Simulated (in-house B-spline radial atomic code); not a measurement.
**Binding energies in Te⁴⁺**

NIST's tabulated ground configuration is [Kr] 4d10 5s2; each binding energy is the energy of the ion with one electron taken from that subshell, relaxed, less that of the parent. All numbers are computed (Dirac-Hartree-Fock, average of configuration; Fermi nucleus of rms radius 4.7423 fm) with a B-spline radial code for spherical atoms, not measured. Energies include first-order Breit, QED and recoil terms.

| subshell | X-ray name | binding energy (eV) | -ε (eV) | relaxation (eV) |
| --- | --- | --- | --- | --- |
| 1s | K | 31869.1 | 32042.8 | 64.5 |
| 2p1/2 | L2 | 4669.3 | 4717.7 | 37.2 |
| 2p3/2 | L3 | 4398.4 | 4442.0 | 35.9 |
| 3s | M1 | 1065.6 | 1080.9 | 13.4 |
| 3p1/2 | M2 | 928.7 | 944.4 | 14.0 |
| 3p3/2 | M3 | 877.1 | 891.6 | 13.4 |
| 3d3/2 | M4 | 638.4 | 653.8 | 15.0 |
| 3d5/2 | M5 | 628 | 642.9 | 14.8 |
| 4s | N1 | 232.9 | 236.6 | 3.4 |
| 4p1/2 | N2 | 183.9 | 187.3 | 3.2 |
| 4p3/2 | N3 | 174.1 | 177.2 | 3.0 |
| 4d3/2 | N4 | 94.56 | 96.96 | 2.40 |
| 4d5/2 | N5 | 93.09 | 95.38 | 2.32 |
| 5s | O1 | 56.21 | 56.49 | 0.23 |

Relaxation = -ε minus the binding energy without Breit, QED and recoil terms.

Emission lines follow as differences of binding energies, with λ = 12398.42 eV·Å / E:

| line | holes | energy (eV) | wavelength (Å) |
| --- | --- | --- | --- |
| K-L3 | 1s → 2p3/2 | 27470.7 | 0.45133 |
| K-L2 | 1s → 2p1/2 | 27199.8 | 0.45583 |
| K-M3 | 1s → 3p3/2 | 30992.0 | 0.40005 |
| L3-M5 | 2p3/2 → 3d5/2 | 3770.4 | 3.2884 |
| L2-M4 | 2p1/2 → 3d3/2 | 4030.9 | 3.0758 |
| L3-M1 | 2p3/2 → 3s | 3332.8 | 3.7201 |
| L2-N4 | 2p1/2 → 4d3/2 | 4574.7 | 2.7102 |

What screening constant σ does Moseley's law, E = (3/4)·13.6057 eV·(Z - σ)², need for K-L3?

σ = 0.11.

Moseley's non-relativistic formula needs a falling, then negative, screening constant for heavy elements, because relativity binds the 1s electron more strongly than the formula allows.

What does it cost to remove both a 2p3/2 and a 5s electron?

4470 eV, which is 15.34 eV more than the two single binding energies together.

What does it cost to remove both a 3d3/2 and a 4p3/2 electron?

839.44 eV, which is 26.96 eV more than the two single binding energies together.

Run times: 26 timed runs behind this took 0.89 to 1.2 s of wall time each (median 0.94 s), on one thread (processor not recorded).
